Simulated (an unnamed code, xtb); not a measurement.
# Relaxing a trial structure of C2H6ClFSn

The starting geometry of this gas-phase singlet has its atoms placed at random.

```xyz
11

C    -1.7942   -0.1550   -1.1944
C    -2.4387   -1.1062    0.3469
Cl    0.5322   -0.2903   -1.7958
F    -0.6951    1.6438    2.0207
Sn   -0.6319   -0.4174    0.8314
H     1.7273   -0.8663    0.4918
H    -1.2720   -0.1508    2.1377
H    -1.7005   -1.8970    0.7483
H     1.3378    0.5783    1.7818
H    -0.4258    1.0248    0.8196
H     0.4715    1.2979   -0.1327
```

Q: One run relaxed it with r2SCAN-D4/def2-SVP. What is a likely outcome?

A: It loosens into C2H3ClSn + FH + H2, which stay close as a complex. Distances that change by over a tenth: C1–Sn5 (2.35 → 2.11 Å), F4–Sn5 (2.38 → 2.79 Å), Sn5–H7 (1.48 → 1.70 Å). Contacts that open: C2–Sn5 (1.99 → 3.33 Å), Sn5–H8 (1.83 → 4.41 Å), Sn5–H10 (1.46 → 2.81 Å). Contacts that close: C1–C2 (1.92 → 1.22 Å), Cl3–Sn5 (2.88 → 2.37 Å), F4–H10 (1.38 → 0.94 Å), Sn5–H11 (2.26 → 1.70 Å), H6–H9 (1.98 → 0.76 Å).

The energy falls by 19.65 eV over 42 steps:

```json
{"step": "1", "E − E(last) (eV)": "19.652"}
{"step": "6", "E − E(last) (eV)": "5.616"}
{"step": "10", "E − E(last) (eV)": "1.970"}
{"step": "15", "E − E(last) (eV)": "0.753"}
{"step": "19", "E − E(last) (eV)": "0.343"}
{"step": "24", "E − E(last) (eV)": "0.208"}
{"step": "28", "E − E(last) (eV)": "0.168"}
{"step": "33", "E − E(last) (eV)": "0.076"}
{"step": "37", "E − E(last) (eV)": "0.008"}
{"step": "42", "E − E(last) (eV)": "0.000"}
```

Final geometry (Å):

```yaml
atoms:
  - { symbol: C, position_ang: [-2.0119, -0.5626, 0.0433] }
  - { symbol: C, position_ang: [-3.2032, -0.7330, -0.1772] }
  - { symbol: Cl, position_ang: [1.1929, -1.8675, -0.5721] }
  - { symbol: F, position_ang: [-1.8248, 1.6766, 1.5963] }
  - { symbol: Sn, position_ang: [0.0018, -0.1292, 0.5180] }
  - { symbol: H, position_ang: [3.3351, -0.2320, 0.7596] }
  - { symbol: H, position_ang: [0.2812, -0.3592, 2.1744] }
  - { symbol: H, position_ang: [-4.2436, -0.9123, -0.3908] }
  - { symbol: H, position_ang: [3.5309, 0.3626, 1.1900] }
  - { symbol: H, position_ang: [-2.4404, 1.1150, 1.1589] }
  - { symbol: H, position_ang: [0.4926, 1.3033, -0.2450] }
```

From the same start GFN2-xTB ends elsewhere, in pieces: C2HClSn + FH + H2 + H2.

From so rough a start the end depends on the optimiser's path, so another program may land elsewhere. The end wasn't checked by frequencies. Atoms past krypton carry core potentials, without spin–orbit terms. Run with the unnamed code, 2 min on 2 threads of Intel(R) Xeon(R) Platinum 8375C CPU @ 2.90GHz (Ice Lake), with other jobs on the host.
